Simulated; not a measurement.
Reactions of CH7BGeO2 (`[CH3][GeH]([OH])[BH]O`).

Isolated molecules relaxed with PBE0-D4/def2-TZVP; ΔE leaves out vibrations. CCSD(T)/CBS is the MP2 limit (def2-TZVPP, def2-QZVPP) plus CCSD(T) − MP2 in def2-TZVPP, frozen cores. This one scheme is used for every species. Double bonds are as drawn, so ΔE can hold a change between cis and trans. DFT in def2-TZVPP. def2 core potentials past Kr. For Ge, Se, Te outer-core shells are correlated without core-valence functions, which leaves a few kJ/mol of doubt a bond. Scalar relativity is left out up to krypton. Each species was taken in one conformer, which may not be the lowest.

```tsv
reaction	r2SCAN-D4 (eV)	PBE-D4 (eV)
`[CH3][GeH]([OH])[BH]O` + NH₃ → `[CH3][GeH]([NH2])[OH]` + `BO`	-0.36	-0.26
`[CH3][GeH]([OH])[BH]O` + H–F → `[CH3][GeH]([OH])[F]` + `BO`	-1.14	-0.98
`[CH3][GeH]([OH])[BH]O` + H₂Te → `[CH3][GeH]([OH])[TeH]` + `BO`	-1.01	-0.97
`[CH3][GeH]([OH])[BH]O` → `BO` + `[CH3][Ge][OH]`	0.89	0.75
`[CH3][GeH]([OH])[BH]O` → `[CH3][GeH2][B](O)O`	-1.19	-1.17
`[CH3][GeH]([OH])[BH]O` + `C/N=C(\C)N` → `C/N=C(\C)BO` + `[CH3][GeH]([NH2])[OH]`	-0.49	-0.39
`[CH3][GeH]([OH])[BH]O` + `NN([SiH3])[SiH3]` → `OBN([SiH3])[SiH3]` + `[CH3][GeH]([NH2])[OH]`	-3.45	-3.20
`[CH3][GeH]([OH])[BH]O` + `F[SiH](F)[AlH2]` → `[CH3][GeH]([OH])[F]` + `OB[SiH](F)[AlH2]`	0.55	0.51
`[CH3][GeH]([OH])[BH]O` + H₂Se → `[CH3][GeH]([OH])[SeH]` + `BO`	-0.97	-0.91
`[CH3][GeH]([OH])[BH]O` + `BCCN` → `BCCBO` + `[CH3][GeH]([NH2])[OH]`	-1.14	-1.02
```

Q: Give the CCSD(T)/CBS values in the same order. (Best estimate.)

A: The calculation gave: -0.39, -1.04, -1.03, 0.80, -1.12, -0.63, -3.51, 0.66, -0.97, -1.16 eV.

Largest T1 diagnostic: 0.014, for `OB[SiH](F)[AlH2]`.

Wall times of runs on species here (2 to 14 atoms): PBE-D4/def2-TZVPP single point (20 runs), 0.2 to 6.6 s each on 2 to 4 threads; CCSD(T)/def2-TZVPP single point (20 runs), 0.25 s to 11 min each on 2 to 4 threads, plus one NVIDIA H100 GPU for one of the runs. They ran on various AMD EPYC, Arm Neoverse and Intel Xeon processors (where recorded). Some hosts and some GPUs were shared with other jobs. The program was a development build.
